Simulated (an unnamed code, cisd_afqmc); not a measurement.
System: ReO$_{4}$H, charge 0, singlet. ReO4H (SMILES [O]=[Re](=[O])(=[O])[OH]).
B3LYP-D3(BJ)/def2-TZVP minimum from the unnamed code:
```
Re
O 1 1.7049
O 1 1.7059 2 110.15
O 1 1.7059 2 110.15 3 119.67
O 1 1.8758 2 107.25 3 -120.16
H 5 0.9657 1 121.72 2 -180.00
```
Charge 0, spin multiplicity 1.

Total energies in def2-TZVPP, 32 correlated electrons, 8 frozen orbitals. UHF or UKS for unpaired electrons; spin-orbit terms are left out. Cores are frozen in correlated methods (noble-gas shells, and filled d and f shells in the p block). Past Kr the def2 sets carry scalar-relativistic core potentials. The Monte Carlo rows (phaseless AFQMC, CISD trial, step 0.005/hartree) carry one-sigma bars that omit the constraint's bias. Outlying blocks are dropped, and bars are widened where a walk drifts. Over all cases where full CI ran beside it in this data, AFQMC minus full CI had a median of +0.1 mEh and passed +0.4 mEh in a tenth of the cases. The T1 diagnostic of HO4Re ([O]=[Re](=[O])(=[O])[OH], singlet) reaches 0.027 in the sets run.

```json
[
 {"method": "HF", "program": "unnamed code", "energy (Eh)": "-377.72865", "minus AFQMC/CISD (mEh)": "1333.9 ± 0.7"},
 {"method": "MP2", "program": "unnamed code", "energy (Eh)": "-379.08575", "minus AFQMC/CISD (mEh)": "-23.2 ± 0.7"},
 {"method": "CCSD", "program": "unnamed code", "energy (Eh)": "-378.97438", "minus AFQMC/CISD (mEh)": "88.2 ± 0.7"},
 {"method": "CCSD(T)", "program": "unnamed code", "energy (Eh)": "-379.06021", "minus AFQMC/CISD (mEh)": "2.4 ± 0.7"},
 {"method": "AFQMC/CISD", "program": "cisd_afqmc", "energy (Eh)": "-379.0626 ± 0.0007", "minus AFQMC/CISD (mEh)": "0.0"}
]
```
